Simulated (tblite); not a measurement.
Parent: `[CH2:1]=[C:2]([F:3])[SiH:4]1[SiH2:5][O:6][SiH2:7]1` with C1–C2–Si4–Si5 137°, C2H7FOSi3.

The geometries are computed with GFN2-xTB (gas phase). One conformer each, not checked by frequencies here.

```
coordinate of the parent    value
                   C1=C2  1.322 Å
                   C2–F3  1.364 Å
                  C2–Si4  1.894 Å
                 Si4–Si5  2.354 Å
                  Si5–O6  1.663 Å
                  O6–Si7  1.662 Å
                 Si4–Si7  2.353 Å
                C1–C2–F3   118.2°
               C1–C2–Si4   128.9°
               F3–C2–Si4   112.9°
              C2–Si4–Si5   118.1°
              C2–Si4–Si7   118.1°
             Si5–Si4–Si7    73.6°
              Si4–Si5–O6    85.1°
              Si5–O6–Si7   116.0°
              Si4–Si7–O6    85.1°
```

Question: How does the shared frame change in `[CH2:1]=[C:2]([F:3])[Si:4]1([CH:5]=[O:6])[SiH2:7][O:8][SiH2:9]1` with C1–C2–Si4–C5 -2°, C2–Si4–C5–O6 0°, C3H7FO2Si3? Atoms pair as C1 = C1, C2 = C2, F3 = F3, Si4 = Si4, Si5 = Si7, O6 = O8, Si7 = Si9 (parent first).

Answer: 
```csv
parent,relative,value in the relative,change
C1=C2,C1=C2,1.322 Å,0.000
C2–F3,C2–F3,1.369 Å,+0.005
C2–Si4,C2–Si4,1.900 Å,+0.006
Si4–Si5,Si4–Si7,2.371 Å,+0.017
Si5–O6,Si7–O8,1.659 Å,-0.004
O6–Si7,O8–Si9,1.659 Å,-0.003
Si4–Si7,Si4–Si9,2.371 Å,+0.018
C1–C2–F3,C1–C2–F3,118.5°,+0.3
C1–C2–Si4,C1–C2–Si4,129.7°,+0.8
F3–C2–Si4,F3–C2–Si4,111.8°,-1.1
C2–Si4–Si5,C2–Si4–Si7,116.2°,-1.9
C2–Si4–Si7,C2–Si4–Si9,116.1°,-2.0
Si5–Si4–Si7,Si7–Si4–Si9,73.2°,-0.4
Si4–Si5–O6,Si4–Si7–O8,84.9°,-0.2
Si5–O6–Si7,Si7–O8–Si9,116.9°,+0.9
Si4–Si7–O6,Si4–Si9–O8,84.9°,-0.2
```

Of the parent's bonds, Si4–Si5 and Si4–Si7 change most and about equally (+0.017 to +0.018 Å). Bonds of the relative outside the shared frame: Si4–C5 1.912, C5=O6 1.207 Å.

Question: How does the shared frame change in `[CH2:1]=[C:2]([F:3])[Si:4]1([O:5][SiH3:6])[SiH2:7][O:8][SiH2:9]1` with C1–C2–Si4–O5 -1°, C2–Si4–O5–Si6 -174°, C2H9FO2Si4? Atoms pair as C1 = C1, C2 = C2, F3 = F3, Si4 = Si4, Si5 = Si7, O6 = O8, Si7 = Si9 (parent first).

Answer: 
```csv
parent,relative,value in the relative,change
C1=C2,C1=C2,1.322 Å,0.000
C2–F3,C2–F3,1.363 Å,-0.001
C2–Si4,C2–Si4,1.900 Å,+0.006
Si4–Si5,Si4–Si7,2.347 Å,-0.007
Si5–O6,Si7–O8,1.663 Å,0.000
O6–Si7,O8–Si9,1.665 Å,+0.003
Si4–Si7,Si4–Si9,2.348 Å,-0.005
C1–C2–F3,C1–C2–F3,118.5°,+0.3
C1–C2–Si4,C1–C2–Si4,128.2°,-0.7
F3–C2–Si4,F3–C2–Si4,113.3°,+0.4
C2–Si4–Si5,C2–Si4–Si7,121.1°,+3.0
C2–Si4–Si7,C2–Si4–Si9,120.1°,+2.0
Si5–Si4–Si7,Si7–Si4–Si9,74.3°,+0.7
Si4–Si5–O6,Si4–Si7–O8,84.4°,-0.7
Si5–O6–Si7,Si7–O8–Si9,116.9°,+0.9
Si4–Si7–O6,Si4–Si9–O8,84.4°,-0.7
```

Of the parent's bonds, C2–Si4 and Si4–Si5 change most and about equally (-0.007 to +0.006 Å). Bonds of the relative outside the shared frame: Si4–O5 1.634, O5–Si6 1.622 Å.

Question: How does the shared frame change in `[CH2:1]=[C:2]([F:3])[Si:4]1([C:5]#[C:6][CH3:7])[SiH2:8][O:9][SiH2:10]1` with C1–C2–Si4–C5 1°, C5H9FOSi3? Atoms pair as C1 = C1, C2 = C2, F3 = F3, Si4 = Si4, Si5 = Si8, O6 = O9, Si7 = Si10 (parent first).

Answer: 
```json
{"parent": "C1=C2", "relative": "C1=C2", "value in the relative": "1.321 Å", "change": "-0.001"}
{"parent": "C2–F3", "relative": "C2–F3", "value in the relative": "1.364 Å", "change": "0.000"}
{"parent": "C2–Si4", "relative": "C2–Si4", "value in the relative": "1.902 Å", "change": "+0.008"}
{"parent": "Si4–Si5", "relative": "Si4–Si8", "value in the relative": "2.358 Å", "change": "+0.004"}
{"parent": "Si5–O6", "relative": "Si8–O9", "value in the relative": "1.663 Å", "change": "0.000"}
{"parent": "O6–Si7", "relative": "O9–Si10", "value in the relative": "1.662 Å", "change": "0.000"}
{"parent": "Si4–Si7", "relative": "Si4–Si10", "value in the relative": "2.359 Å", "change": "+0.006"}
{"parent": "C1–C2–F3", "relative": "C1–C2–F3", "value in the relative": "118.4°", "change": "+0.2"}
{"parent": "C1–C2–Si4", "relative": "C1–C2–Si4", "value in the relative": "128.3°", "change": "-0.6"}
{"parent": "F3–C2–Si4", "relative": "F3–C2–Si4", "value in the relative": "113.2°", "change": "+0.3"}
{"parent": "C2–Si4–Si5", "relative": "C2–Si4–Si8", "value in the relative": "118.9°", "change": "+0.8"}
{"parent": "C2–Si4–Si7", "relative": "C2–Si4–Si10", "value in the relative": "119.8°", "change": "+1.7"}
{"parent": "Si5–Si4–Si7", "relative": "Si8–Si4–Si10", "value in the relative": "73.8°", "change": "+0.2"}
{"parent": "Si4–Si5–O6", "relative": "Si4–Si8–O9", "value in the relative": "84.7°", "change": "-0.4"}
{"parent": "Si5–O6–Si7", "relative": "Si8–O9–Si10", "value in the relative": "116.8°", "change": "+0.8"}
{"parent": "Si4–Si7–O6", "relative": "Si4–Si10–O9", "value in the relative": "84.7°", "change": "-0.4"}
```

Of the parent's bonds, C2–Si4 changes most (+0.008 Å). Bonds of the relative outside the shared frame: Si4–C5 1.851, C5≡C6 1.207, C6–C7 1.445 Å.

Question: How does the shared frame change in `[CH2:1]=[C:2]([F:3])[Si:4]1([C:5](=[O:6])[OH:7])[SiH2:8][O:9][SiH2:10]1` with C1–C2–Si4–C5 -1°, C2–Si4–C5–O6 -1°, Si4–C5–O7–H 180°, C3H7FO3Si3? Atoms pair as C1 = C1, C2 = C2, F3 = F3, Si4 = Si4, Si5 = Si8, O6 = O9, Si7 = Si10 (parent first).

Answer: 
```csv
parent,relative,value in the relative,change
C1=C2,C1=C2,1.323 Å,+0.001
C2–F3,C2–F3,1.368 Å,+0.004
C2–Si4,C2–Si4,1.901 Å,+0.007
Si4–Si5,Si4–Si8,2.367 Å,+0.013
Si5–O6,Si8–O9,1.660 Å,-0.003
O6–Si7,O9–Si10,1.660 Å,-0.002
Si4–Si7,Si4–Si10,2.367 Å,+0.014
C1–C2–F3,C1–C2–F3,118.3°,+0.1
C1–C2–Si4,C1–C2–Si4,129.7°,+0.8
F3–C2–Si4,F3–C2–Si4,111.9°,-1.0
C2–Si4–Si5,C2–Si4–Si8,117.9°,-0.2
C2–Si4–Si7,C2–Si4–Si10,116.9°,-1.2
Si5–Si4–Si7,Si8–Si4–Si10,73.4°,-0.2
Si4–Si5–O6,Si4–Si8–O9,84.9°,-0.2
Si5–O6–Si7,Si8–O9–Si10,116.9°,+0.9
Si4–Si7–O6,Si4–Si10–O9,84.9°,-0.2
```

Of the parent's bonds, Si4–Si5 and Si4–Si7 change most and about equally (+0.013 to +0.014 Å). Bonds of the relative outside the shared frame: Si4–C5 1.916, C5=O6 1.205, C5–O7 1.341 Å.

Question: How does the shared frame change in `[CH2:1]=[C:2]([F:3])[Si:4]1([CH2:5][O:6][CH3:7])[SiH2:8][O:9][SiH2:10]1` with C1–C2–Si4–C5 180°, C2–Si4–C5–O6 -179°, Si4–C5–O6–C7 179°, C4H11FO2Si3? Atoms pair as C1 = C1, C2 = C2, F3 = F3, Si4 = Si4, Si5 = Si8, O6 = O9, Si7 = Si10 (parent first).

Answer: 
| parent | relative | value in the relative | change |
| --- | --- | --- | --- |
| C1=C2 | C1=C2 | 1.323 Å | +0.001 |
| C2–F3 | C2–F3 | 1.363 Å | -0.001 |
| C2–Si4 | C2–Si4 | 1.913 Å | +0.019 |
| Si4–Si5 | Si4–Si8 | 2.360 Å | +0.006 |
| Si5–O6 | Si8–O9 | 1.661 Å | -0.002 |
| O6–Si7 | O9–Si10 | 1.662 Å | 0.000 |
| Si4–Si7 | Si4–Si10 | 2.361 Å | +0.008 |
| C1–C2–F3 | C1–C2–F3 | 118.1° | -0.1 |
| C1–C2–Si4 | C1–C2–Si4 | 127.8° | -1.1 |
| F3–C2–Si4 | F3–C2–Si4 | 114.1° | +1.2 |
| C2–Si4–Si5 | C2–Si4–Si8 | 119.6° | +1.5 |
| C2–Si4–Si7 | C2–Si4–Si10 | 119.5° | +1.4 |
| Si5–Si4–Si7 | Si8–Si4–Si10 | 73.7° | +0.1 |
| Si4–Si5–O6 | Si4–Si8–O9 | 84.7° | -0.4 |
| Si5–O6–Si7 | Si8–O9–Si10 | 116.8° | +0.8 |
| Si4–Si7–O6 | Si4–Si10–O9 | 84.7° | -0.4 |

Of the parent's bonds, C2–Si4 changes most (+0.019 Å). Bonds of the relative outside the shared frame: Si4–C5 1.916, C5–O6 1.414, O6–C7 1.403 Å.

Timing: 6 timed runs behind this (GFN2-xTB geometry optimisation; inputs of 14 to 21 atoms) needed 0.47 to 3 s of wall time each (median 2.7 s), on one thread of Arm Neoverse N1 or Arm Neoverse V1. The hosts were shared with other jobs, which can slow a run.
